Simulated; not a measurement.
Results of a calculation; reference values are marked as such.
All-electron atom: Ag2+ in [Ar] 3d10 4s2 4p5 4d9 4f1 (not the ground configuration).

Code: a radial shooting solver on a logarithmic mesh with Libxc functionals. Model: Dirac Kohn-Sham, exchange-only PBE, spin-unpolarised, spherical densities, finite nucleus; open shells are shared between the two j in proportion to 2j + 1; Fermi nuclear charge, rms radius 4.5454 fm.

Energy parts (hartree):
total: -5310.67082
kinetic: 5559.87106
electron-nucleus: -12827.55648
Hartree: 2102.74774
exchange: -145.73314

Orbitals (lengths in bohr, moments of r in powers of bohr):
| orbital | occ. | eigenvalue (hartree) | <r> | <r^4> |
|---|---|---|---|---|
| 1s1/2 | 2 | -931.6799 | 0.03111 | 4.451e-06 |
| 2s1/2 | 2 | -138.2466 | 0.1345 | 0.0007900 |
| 2p1/2 | 2 | -128.5757 | 0.1141 | 0.0005144 |
| 2p3/2 | 4 | -122.1300 | 0.1192 | 0.0005931 |
| 3s1/2 | 2 | -26.38701 | 0.3683 | 0.03700 |
| 3p1/2 | 2 | -22.53861 | 0.3600 | 0.03663 |
| 3p3/2 | 4 | -21.40082 | 0.3709 | 0.04103 |
| 3d3/2 | 4 | -14.58480 | 0.3436 | 0.03715 |
| 3d5/2 | 6 | -14.35558 | 0.3471 | 0.03851 |
| 4s1/2 | 2 | -4.70619 | 0.9030 | 1.273 |
| 4p1/2 | 1.66667 | -3.48095 | 0.9631 | 1.748 |
| 4p3/2 | 3.33333 | -3.28668 | 0.9921 | 1.971 |
| 4d3/2 | 3.6 | -1.40251 | 1.237 | 5.966 |
| 4d5/2 | 5.4 | -1.37745 | 1.251 | 6.243 |
| 5s1/2 | 0 | -0.94683 | 2.386 | 60.56 |
| 5p1/2 | 0 | -0.69275 | 2.788 | 115.5 |
| 5p3/2 | 0 | -0.67194 | 2.861 | 127.5 |
| 4f5/2 | 0.428571 | -0.21588 | 5.454 | 1905 |
| 4f7/2 | 0.571429 | -0.21585 | 5.456 | 1907 |

The highest occupied level is 4f7/2 at -5.874 eV. The configuration is held as typed, so some empty levels lie below it. The electron density at the nucleus is 1.457e+05 e/bohr^3. The density falls to 0.001 e/bohr^3 at r = 3.91 bohr.

The run behind this took 0.15 s (wall time) on one thread (processor not recorded).
